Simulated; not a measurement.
Q: Coulomb parameter of the 5f shell of the californium ion Cf+ in the model configuration [Rn] 5f9 7s1 7p1, as a second difference U = [E(n + 0.5) + E(n - 0.5) - 2 E(n)] / (0.5)^2 with all orbitals relaxed. "Bare": the charge of the atom changes with n. "Screened": the 7p shell takes up the change at fixed total charge, which measures U(5f,5f) + U(7p,7p) - 2 U(5f,7p). Calculated with a radial shooting solver on a logarithmic mesh with Libxc functionals: scalar-relativistic Kohn-Sham, BLYP, spin-unpolarised, spherical densities, finite nucleus; Fermi nuclear charge, rms radius 5.84 fm (estimated from 0.836 A^(1/3) + 0.57 fm). Estimate both.

A: U(bare) = 13.188 eV, U(screened by 7p) = 6.065 eV, against the Slater integral F0(5f,5f) = 21.887 eV with frozen orbitals.

Timing: 5 timed runs behind this took 0.21 to 0.22 s of wall time each (median 0.21 s), on one thread (processor not recorded).
